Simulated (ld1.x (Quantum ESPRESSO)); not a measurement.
# Pseudopotential generation for terbium (Tb): TM, PBE, scalar-relativistic.

```
Element                 : terbium (Tb)
Generator               : ld1.x (Quantum ESPRESSO) 7.5
Type                    : norm-conserving Troullier–Martins (Kleinman–Bylander form)
Functional              : PBE
Relativity              : scalar-relativistic
Frozen core             : [Kr] 4d10
Valence charge          : 19
Reference configuration : 4f8 5s2 5p6 5d1 6s2 6p0
Partial waves           : 5s (bound): rc 1.55 bohr; 5d (bound): rc 2.25 bohr; 4f (bound): rc 1.20 bohr; 5p (bound): rc 1.70 bohr
Local potential         : the p channel
Core correction         : none
```

Occupied shells without a wave of their own: 6s. They enter only through the test configuration that unscreens the potential.

All-electron outer shells of the reference configuration (PBE, scalar-relativistic, ld1.x):

```json
{"shell": "4p", "level (eV)": "-287.57", "outermost node (bohr)": "0.28", "outermost maximum (bohr)": "0.53"}
{"shell": "4d", "level (eV)": "-153.88", "outermost node (bohr)": "0.26", "outermost maximum (bohr)": "0.55"}
{"shell": "5s", "level (eV)": "-51.27", "outermost node (bohr)": "0.64", "outermost maximum (bohr)": "1.18"}
{"shell": "5p", "level (eV)": "-27.89", "outermost node (bohr)": "0.69", "outermost maximum (bohr)": "1.33"}
{"shell": "4f", "level (eV)": "-8.97", "outermost node (bohr)": "–", "outermost maximum (bohr)": "0.55"}
{"shell": "6s", "level (eV)": "-4.19", "outermost node (bohr)": "1.57", "outermost maximum (bohr)": "3.32"}
{"shell": "5d", "level (eV)": "-2.42", "outermost node (bohr)": "0.77", "outermost maximum (bohr)": "1.94"}
{"shell": "6p", "level (eV)": "-1.33", "outermost node (bohr)": "1.89", "outermost maximum (bohr)": "4.54"}
```

Calculated quality:

- Cutoffs needed: 260 Ry and over 300 Ry (the cutoffs (Ry, on a coarse ladder) from which the occupation-weighted sum of valence levels, in a spherical-Bessel basis at the reference potential, stays within 10 and 1 mRy of its value at 400 Ry)
- Ghost test: no extra level below or beside the all-electron valence levels (s, d, f, p tested) (spherical-Bessel basis up to 400 Ry, 20 bohr box)
- Largest excitation error: -1367 meV (all-electron minus pseudo) for 4f9 5s2 5p6 5d0 6s0 6p0, out of 7 test configurations

The potential misses its own reference levels by up to 0.5 eV.

Generation and tests took about 1.9 s on one core of a shared server CPU.
